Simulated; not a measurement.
Results of a calculation; reference values are marked as such.
Valence configurations of neutral copernicium (all share [Rn]). Level of theory: Dirac Kohn-Sham, PBE, spin-unpolarised, spherical densities, point nucleus; open shells are shared between the two j in proportion to 2j + 1 (a radial shooting solver on a logarithmic mesh with Libxc functionals). Energies are relative to 5f14 6d10 7s2; eigenvalues in eV.

valence,E (eV),e(5f5/2),e(5f7/2),e(6d3/2),e(6d5/2),e(7p1/2)
5f14 6d10 7s2,0.000,-74.884,-68.579,-10.075,-6.911,-
5f14 6d8 7s2 7p2,17.869,-83.440,-77.127,-16.821,-13.271,-6.117
5f14 6d10 7s1 7p1,8.576,-77.442,-71.136,-12.486,-9.243,-4.242
5f14 6d9 7s2 7p1,7.905,-79.279,-72.970,-13.625,-10.266,-4.562
5f13 6d10 7s2 7p1,74.704,-85.874,-79.412,-14.811,-11.196,-4.615
5f14 6d10 7p2,17.870,-79.605,-73.299,-14.468,-11.150,-5.444
5f13.5 6d10 7s2 7p0.5,36.154,-80.391,-74.007,-12.477,-9.087,-3.711
5f14 6d8 7p4,39.783,-87.412,-81.096,-20.293,-16.603,-8.145
5f14 6d7.5 7s2 7p2.5,23.595,-85.498,-79.181,-18.360,-14.715,-6.843

A standard periodic table (an extrapolation for this element) lists [Rn] 5f14 6d10 7s2 as the ground configuration; this level of theory agrees among the configurations tried. The energies are those of spherical spin-averaged densities, not of single terms.

Time and hardware: 9 timed runs behind this needed 0.22 to 0.24 s of wall time each (median 0.24 s), on one thread of Arm Neoverse V2. The hosts were shared, so the times are rough.
